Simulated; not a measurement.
# Ligand exchange: InH2(CH3) + C2H7AlS → InH2(SH) + C3H9Al

Species: InH2(CH3), singlet; C2H7AlS `C[CH2][AlH][SH]`, singlet; InH2(SH), singlet; C3H9Al `C[CH2][AlH][CH3]`, singlet. The partners trade CH3 for SH: In–CH3 and Al–SH bonds give way to In–SH and Al–CH3.

Shapes, held fixed at every level: PBE0-D4/def2-TZVP. Flexible molecules stand in one conformer, not always the lowest. Programs: an electronic-structure code. Electronic energies: no zero-point or thermal term.

```
               level                    kind  ΔE (kJ/mol)  less CCSD(T)/def2-TZVPP core time (sum over the molecules)
    SPW92/def2-TZVPP                     LDA         +1.1                     -5.2                               15 s
r2SCAN-D4/def2-TZVPP                meta-GGA         +0.3                     -6.0                               57 s
 BHLYP-D4/def2-TZVPP           global hybrid         -0.1                     -6.4                               36 s
  PBE0-D4/def2-TZVPP           global hybrid         +1.5                     -4.8                               35 s
  wB97M-V/def2-TZVPP  range-separated hybrid         +2.0                     -4.3                            2.1 min
  wB97X-V/def2-TZVPP  range-separated hybrid         +2.5                     -3.8                               94 s
   B2PLYP/def2-TZVPP           double hybrid         +1.4                     -4.9                               60 s
  CCSD(T)/def2-TZVPP   coupled cluster or CI         +6.3                      0.0                             14 min
```

The highest level, CCSD(T)/def2-TZVPP, gives ΔE = +6.3 kJ/mol; the levels span -0.1 to +6.3. They disagree on the sign: 7 of 8 are positive. The column of differences is taken from that level and isn't an error. No measured value is set beside it here. For atoms past krypton def2 sets carry core potentials with scalar relativity. Outer-core shells of In are correlated, in sets that cover them unevenly. CCSD(T)/def2-TZVPP lies outside the range of all other levels here, so it shouldn't be taken on trust. Core time is wall time times threads, on shared x86 and Arm servers, and rough.

Run times: 35 timed runs behind this (inputs of 5 to 13 atoms) took 0.91 s to 6.4 min of wall time each (median 5.5 s), on 2 to 4 threads of Intel Xeon at 2.8 GHz (where recorded). Among them: BHLYP-D4/def2-TZVPP single point (4 runs), 1.9 to 8.5 s each; PBE0-D4/def2-TZVPP single point (4 runs), 1.4 to 8.5 s each; r2SCAN-D4/def2-TZVPP single point (4 runs), 2.4 to 14 s each; wB97M-V/def2-TZVPP single point (4 runs), 4.3 to 32 s each; CCSD(T)/def2-TZVPP single point (4 runs), 9 s to 3.9 min each; PBE0-D4/def2-TZVP vibrational analysis (3 runs), 27 s to 6.4 min each. The times give a sense of scale, and aren't a controlled comparison. Some hosts were shared, and the program was a development build.
